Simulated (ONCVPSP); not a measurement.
What one change does to a pseudopotential (thorium (Th), ONCV)

- Element: Th (Z = 90)
- Generator: ONCVPSP 4.0.1
- Type: optimised norm-conserving Vanderbilt (ONCV)
- Functional: PBEsol
- Relativity: scalar-relativistic
- Frozen core: [Xe] 4f14 5d10
- Valence charge: 12
- Reference configuration: 6s2 6p6 6d2 7s1.75 7p0.25
- Partial waves: 6s+7s: rc 2.30 bohr, ncon 4, nbas 8, qcut 5.2 1/bohr, 2 projectors; 6p+7p: rc 3.40 bohr, ncon 3, nbas 7, qcut 3.6 1/bohr, 2 projectors; 6d: rc 4.00 bohr, ncon 4, nbas 9, qcut 3.1 1/bohr, 2 projectors, debl 3.5 Ha; f scattering state at 0.02 Ha: rc 3.70 bohr, ncon 3, nbas 6, qcut 3 1/bohr, 2 projectors, debl 2.3 Ha
- Local potential: polynomial inside 1.70 bohr (lpopt 1, dvloc0 -1 Ha)
- Core correction: Teter function, fcfact 5, rcfact 1.6

In the f channel the program set the typed energies aside and used -0.153, 2.147 Ha.

All-electron outer shells of the reference configuration (PBEsol, scalar-relativistic, ld1.x):

```csv
shell,level (eV),outermost node (bohr),outermost maximum (bohr)
5d,-91.22,0.44,0.83
6s,-46.30,0.81,1.40
6p,-23.69,0.93,1.67
7s,-4.66,1.82,3.49
6d,-3.37,1.13,2.43
7p,-1.40,2.27,4.83
```

Change: p: qcut 3.8.

Cutoffs: the cutoffs (Ha) at which the residual kinetic energy of the hardest occupied pseudo-wave falls to 1 and 0.1 mHa per electron; they do not see the model core or the augmentation charge, which bear on the density cutoff. Errors are all-electron minus pseudo energies relative to the spin-unpolarised reference configuration.

Task: How do hardness, ghosts and transferability respond?

Result: The potential gets neither clearly harder nor softer (10 Ha and 12 Ha → 10 Ha and 12 Ha); the errors of the 4 common tests hardly move; neither file shows a bound ghost.

| quantity | base | changed |
| --- | --- | --- |
| cutoff, loose | 10 Ha | 10 Ha |
| cutoff, tight | 12 Ha | 12 Ha |
| loose cutoff by channel | s 10 Ha, p 4.4 Ha, d 3.6 Ha | s 10 Ha, p 4.6 Ha, d 3.6 Ha |
| bound ghosts | none | none |
| GHOST(+) flags under 300 eV | s at 54.1 eV, f at 57.1 eV, d at 65.8 eV | s at 54.1 eV, f at 57.1 eV, d at 65.8 eV |
| error for 6s2 6p6 6d2 7s2 7p0, meV [ΔE -0.81 eV] | -0.3 | -0.3 |
| error for 6s2 6p6 6d2 7s1 7p0, meV [ΔE 6.12 eV] | -18 | -18 |
| error for 6s2 6p6 6d2 7s0 7p0, meV [ΔE 18.32 eV] | -129 | -128 |
| error for 6s2 6p6 6d3 7s0 7p0, meV [ΔE 7.05 eV] | -20 | -20 |
| s: phases at 2.34 bohr within 0.05 rad from the reference energy up to (Ha; the scan ends near 5) | 1.9 | 1.9 |
| p: phases at 3.45 bohr within 0.05 rad from the reference energy up to (Ha; the scan ends near 5) | 1.7 | 1.6 |
| d: phases at 4.06 bohr within 0.05 rad from the reference energy up to (Ha; the scan ends near 5) | 0.0 | 0.0 |
| f: phases at 3.75 bohr within 0.05 rad from the reference energy up to (Ha; the scan ends near 5) | -0.1 | -0.1 |
| rms error of d²Exc/dni dnj with the model core, mHa | 1.86 | 1.86 |

Base: The cutoffs count occupied waves only; projector 2 of the f channel, the hardest unoccupied one, needs 28 Ha at the loose tolerance. Changed file: The cutoffs count occupied waves only; projector 2 of the f channel, the hardest unoccupied one, needs 28 Ha at the loose tolerance.

Timing: of two timed runs behind this, the shorter took 7.4 s of wall time and the longer 7.6 s, on one thread (processor not recorded).
